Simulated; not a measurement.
Starting geometry of a relaxation: C3H6F2 (intended: SMILES C[C@@H](F)CF), flat 2D drawing taken as the geometry.

```xyz
11

C      1.0295    -0.2644     0.0000
C      0.0001     0.7649     0.0000
F      1.0295     1.7943     0.0000
C     -1.0293    -0.2644     0.0000
F     -2.0587    -1.2938     0.0000
H      0.3456    -1.1397     0.0000
H      1.8147     0.5208     0.0000
H      1.8150    -1.0500     0.0000
H     -0.7858     1.5509     0.0000
H     -0.3456    -1.1395     0.0000
H     -1.8149     0.5211     0.0000
```
Charge 0, spin multiplicity 1.

Task: What does the optimisation end at, by PBE0-D3(BJ)/def2-TZVP, restricted?

Result: After 73 energy evaluations the energy has fallen by 273.9 kcal/mol and it ends as a complex of C2H3F + CHF + H2 (closest contact H9···H10 2.6 Å). Against the intended bonding: No longer counted as bonds: C1–H6 (1.11 → 3.86 Å), C2–C4 (1.46 → 3.67 Å), C4–H10 (1.11 → 2.94 Å). Newly counted as bonds: H6–H10 (0.69 → 0.75 Å) (as at the start). The end point (Cs): very flat minimum (lowest mode 14 cm⁻¹; its symmetry is not resolved).

Final geometry:
```xyz
11

C      2.1776     0.6615    -0.0005
C      0.9256     1.0704    -0.0002
F      0.6072     2.3729    -0.0014
C     -2.5166    -0.1920     0.0012
F     -3.3116    -1.2172     0.0052
H      0.2086    -2.6638    -0.0006
H      3.0049     1.3597    -0.0018
H      2.3822    -0.4001     0.0006
H      0.0422     0.4395     0.0010
H     -0.2906    -2.1074     0.0001
H     -3.2293     0.6768    -0.0034
```

Another start of this set ends 134.8 kcal/mol lower at this level (the intended bonding, as the mirror image C[C@H](F)CF, which has the same energy as the intended enantiomer; C1). The multiplicity was held at 1; other spin states were not compared, and one may lie lower. Distances between the pieces and their soft modes are only loosely converged. Bonds are judged by distance (1.2 times the sum of covalent radii, 1.32 for bridging hydrogen, 1.5 where pieces are held stiffly; atoms across a flat four-ring of two O, N, S or halogen bridges, and doubly bridged s-block atoms, are not joined).
